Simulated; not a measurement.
Ds, configuration [Rn] 5f14 6d9 7s1 (a chosen configuration; the ground configuration is not known).

All-electron calculation, scalar-relativistic Kohn-Sham, PBE, spin-polarised, spherical densities, point nucleus; open shells are filled with parallel spins first (spin-orbit coupling, left out, can overturn this in heavy ions). Program: a radial shooting solver on a logarithmic mesh with Libxc functionals.

Energy parts (Ry):
total: -89603.3750
kinetic: 118689.3951
electron-nucleus: -239033.5957
Hartree: 32062.9770
exchange-correlation: -1322.1514

Orbitals (lengths in bohr, moments of r in powers of bohr):
orbital  occ.  eigenvalue (Ry)      <r>
1s up       1        -13540.90  0.01007
1s down     1        -13540.90  0.01007
2s up       1        -2732.335  0.04236
2s down     1        -2732.332  0.04236
2p up       3        -2063.915  0.04256
2p down     3        -2063.913  0.04256
3s up       1        -727.6501   0.1106
3s down     1        -727.6488   0.1106
3p up       3        -549.2373   0.1202
3p down     3        -549.2360   0.1202
3d up       5        -439.8130   0.1107
3d down     5        -439.8111   0.1107
4s up       1        -205.1994   0.2361
4s down     1        -205.1970   0.2361
4p up       3        -147.5947   0.2647
4p down     3        -147.5923   0.2647
4d up       5        -105.9344   0.2734
4d down     5        -105.9317   0.2734
4f up       7        -66.65792   0.2601
4f down     7        -66.65530   0.2601
5s up       1        -51.84182   0.4682
5s down     1        -51.83657   0.4682
5p up       3        -32.85109   0.5420
5p down     3        -32.84621   0.5420
5d up       5        -17.84071   0.6138
5d down     5        -17.83542   0.6137
6s up       1         -8.78006   0.9710
6s down     1         -8.76219   0.9699
5f up       7         -4.08768   0.7526
5f down     7         -4.07814   0.7516
6p up       3         -3.88259    1.232
6p down     3         -3.84579    1.228
7s up       1         -0.62875    2.617
7s down     0         -0.55308    2.658
6d up       5         -0.44708    1.943
6d down     4         -0.37935    1.945

The highest occupied level is 6d down at -5.161 eV. The configuration is held as typed, so some empty levels lie below it. Spin moment in Bohr magnetons: 2. The density falls to 0.001 e/bohr^3 at r = 4.43 bohr. Summed over all electrons, <r^2> = 79.45 bohr^2, which gives a Langevin (diamagnetic) susceptibility term of -62.9 x 10^-6 cm^3/mol.

Time and hardware: the calculation behind this took 0.47 s of wall time on one thread (processor not recorded).
